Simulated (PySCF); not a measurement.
Orbital gap (eV) of eight compounds of closed-shell metals: PBE beside r2SCAN, computed with PySCF for isolated molecules in the bases named; differences from unrounded values. The eight are the first of their class met in an unordered collection, after screening for sound electronic states; none was chosen by its value. Each molecule has one DFT geometry for both levels.

```tsv
molecule	basis	r2SCAN	PBE	difference
Al(F)(vinyl)2 (C4H6AlF), SMILES C=[CH][Al]([F])[CH]=C	def2-TZVP	4.86	4.40	-0.46
C2H8AlNO, SMILES [O]([AlH][NH2])CC	def2-TZVP	6.03	5.32	-0.71
Ga(vinyl)(OH)(NH2) (C2H6GaNO), SMILES C=[CH][Ga]([NH2])[OH]	def2-TZVP	4.58	[?]	[?]
C₃H₆FGa, SMILES C=[CH][Ga]([CH3])[F]	def2-TZVP	4.97	4.51	-0.46
AlFBr₂, SMILES [Al]([Br])([F])[Br]	def2-TZVPD	5.89	[?]	[?]
Al(Cl)(Me)(NHMe) (C2H7AlClN), SMILES C[NH][Al]([CH3])[Cl]	def2-TZVP	5.46	4.79	-0.67
C3H9Al, SMILES CC[CH2][AlH2]	def2-TZVP	4.86	4.25	-0.61
C₂H₇BeNS, SMILES C[N](C)[Be][SH]	def2-TZVP	5.03	[?]	[?]
```

What belongs in the gaps? (Estimate from the structure and the level; the computed values follow.)


- AlFBr₂, SMILES [Al]([Br])([F])[Br], PBE: 5.11
- AlFBr₂, SMILES [Al]([Br])([F])[Br], difference: -0.78
- Ga(vinyl)(OH)(NH2) (C2H6GaNO), SMILES C=[CH][Ga]([NH2])[OH], PBE: 4.10
- Ga(vinyl)(OH)(NH2) (C2H6GaNO), SMILES C=[CH][Ga]([NH2])[OH], difference: -0.48
- C₂H₇BeNS, SMILES C[N](C)[Be][SH], PBE: 4.33
- C₂H₇BeNS, SMILES C[N](C)[Be][SH], difference: -0.70

PBE lies below r2SCAN in 8 and above it in 0 of the eight; the mean signed difference is -0.61 and the largest -0.78 eV.
